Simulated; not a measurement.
Species: Am2+. Configuration: [Hg] 5f7 6p4 6f2 (not the ground configuration). Calculated with a radial shooting solver on a logarithmic mesh with Libxc functionals: Dirac Kohn-Sham, Wu-Cohen GGA, spin-unpolarised, spherical densities, finite nucleus; open shells fill j = l - 1/2 first; Fermi nuclear charge, rms radius 5.9048 fm.

Normalised radial functions P(r) = r R(r) (large component), r in bohr:

r	6p1/2	6p3/2
0.0007332	0.0100	0.0008
0.001018	0.0134	0.0014
0.001413	0.0180	0.0026
0.001961	0.0245	0.0047
0.002723	0.0337	0.0084
0.00378	0.0468	0.0148
0.005247	0.0650	0.0255
0.007284	0.0898	0.0425
0.01011	0.1210	0.0681
0.01404	0.1552	0.1027
0.01964	0.1819	0.1423
0.02727	0.1769	0.1685
0.03785	0.1111	0.1517
0.05255	-0.0302	0.0589
0.07294	-0.1973	-0.1023
0.1013	-0.2469	-0.2276
0.1406	-0.0440	-0.1471
0.1951	0.2828	0.1511
0.2709	0.2978	0.3243
0.376	-0.1696	0.0270
0.522	-0.5246	-0.4292
0.7246	-0.1285	-0.3287
1.006	0.6519	0.3530
1.396	0.9719	0.8727
1.939	0.6806	0.7906
2.691	0.2563	0.3819
3.736	0.0487	0.0976
5.186	0.0040	0.0116
7.199	0.0001	0.0005
9.993	0.0000	0.0000
13.87	0.0000	0.0000

6p1/2: eigenvalue -56.765 eV, 4 radial nodes at r = 0.0495, 0.147, 0.341, 0.765 bohr, <r> = 1.52 bohr, 90 % of the charge inside 2.17 bohr. 6p3/2: eigenvalue -45.230 eV, 4 radial nodes at r = 0.0598, 0.168, 0.383, 0.862 bohr, <r> = 1.73 bohr, 90 % of the charge inside 2.47 bohr.

The run behind this needed 0.23 s of wall time on one thread (processor not recorded).
